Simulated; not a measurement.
`CC(C)(F)C(F)F`. The species carries charge 0 and has multiplicity 1.

```xyz
14

C     1.2910   -0.6241   -0.2583
C     0.0438   -0.0412    0.3608
C    -1.2052   -0.8359    0.0574
F     0.2087   -0.0187    1.7461
C    -0.1538    1.4221   -0.0242
F     0.9651    2.1406    0.2144
F    -0.4212    1.5147   -1.3520
H     1.4050   -1.6607    0.0616
H     2.1696   -0.0584    0.0503
H     1.2206   -0.5988   -1.3468
H    -2.0760   -0.3877    0.5405
H    -1.0861   -1.8523    0.4348
H    -1.3827   -0.8778   -1.0176
H    -0.9788    1.8782    0.5328
```

(1) What are the harmonic wavenumbers in cm⁻¹ at PBE0-D4/def2-TZVP (finite differences of forces, unscaled)? (Estimate.)

(2) Is this a minimum?

(3) Give the ideal-gas thermochemistry at 298.15 K and 1 bar (rigid rotor, harmonic oscillator; point group C1, symmetry number 1).

(4) And at 400, 500, 600, 800 and 1000 K?

Answers

(1) The calculation gave: 85, 196, 217, 232, 265, 341, 345, 424, 491, 529, 632, 801, 925, 944, 994, 1022, 1127, 1155, 1207, 1247, 1306, 1370, 1392, 1405, 1423, 1469, 1474, 1491, 1505, 3065, 3073, 3084, 3144, 3152, 3160, 3164.

(2) Yes, all 36 modes are real.

(3) Zero-point energy 286.3 kJ/mol; H(298) − E = 308.8 kJ/mol; entropy 355.1 J/(mol·K), of which translation 167.7, rotation 114.9, vibration 72.5; G(298) − E = 203.0 kJ/mol. Modes under 100 cm⁻¹ are hindered rotations or soft bends, so the harmonic entropy is rough.

(4) 
```csv
T (K),H − E (kJ/mol),S (J/mol/K),G − E (kJ/mol)
400,322.8,395.0,164.7
500,339.1,431.5,123.4
600,357.8,465.4,78.5
800,400.5,526.7,-20.8
1000,448.7,580.3,-131.6
```

Wall-clock times of runs on this molecule (14 atoms): PBE0-D4/def2-TZVP relaxation, 48 s; PBE0-D4/def2-TZVP vibrational analysis, 6.8 min. They ran on 4 threads of Arm Neoverse V1. The hosts were shared with other jobs. The program was a development build.
